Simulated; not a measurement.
The numbers below are computed, except where a source is named.
Question: Lr3+, 100 electrons, occupied as [Rn] 5f13 7s0.5 7p0.5 (fractional occupations, a model configuration). Code: a radial shooting solver on a logarithmic mesh with Libxc functionals. Model: Dirac Kohn-Sham, BLYP, spin-unpolarised, spherical densities, finite nucleus; open shells are shared between the two j in proportion to 2j + 1; Fermi nuclear charge, rms radius 5.95 fm (estimated from 0.836 A^(1/3) + 0.57 fm). Some entries of the table are withheld. Estimate them.

orbital,occ.,eigenvalue (eV),<r> (bohr)
1s1/2,2,-153297.3,0.01143
2s1/2,2,-29975.88,0.04704
2p1/2,2,-29079.51,(1)
2p3/2,4,-22248.03,(2)
3s1/2,2,-7853.455,0.1234
3p1/2,2,-7429.343,0.1149
3p3/2,4,-5809.634,0.1361
3d3/2,4,-5143.154,0.1165
3d5/2,6,-4839.571,0.1225
4s1/2,2,-2151.234,0.2656
4p1/2,2,-1950.717,0.2620
4p3/2,4,-1505.209,0.3018
4d3/2,4,-1189.737,0.2947
4d5/2,6,-1112.118,0.3059
4f5/2,6,-696.4133,0.2873
4f7/2,8,-674.4727,0.2926
5s1/2,2,-529.6174,0.5358
5p1/2,2,(3),0.5496
5p3/2,4,(4),0.6323
5d3/2,4,-202.2623,(5)
5d5/2,6,-184.8454,(6)
6s1/2,2,-102.9329,(7)
6p1/2,2,-76.4809,1.275
6p3/2,4,-56.6961,1.523
5f5/2,5.57143,-46.6098,0.9440
5f7/2,7.42857,-43.8203,0.9716
7s1/2,0.5,-28.2324,2.735
7p1/2,0.166667,-22.1456,3.140
7p3/2,0.333333,-18.9901,3.598

Answer: 
(1) 2p1/2 <r> (bohr): 0.03732
(2) 2p3/2 <r> (bohr): 0.04918
(3) 5p1/2 eigenvalue (eV): -444.8553
(4) 5p3/2 eigenvalue (eV): -326.2159
(5) 5d3/2 <r> (bohr): 0.6853
(6) 5d5/2 <r> (bohr): 0.7128
(7) 6s1/2 <r> (bohr): 1.162

Cost: the run behind this needed 0.2 s on one thread (processor not recorded).
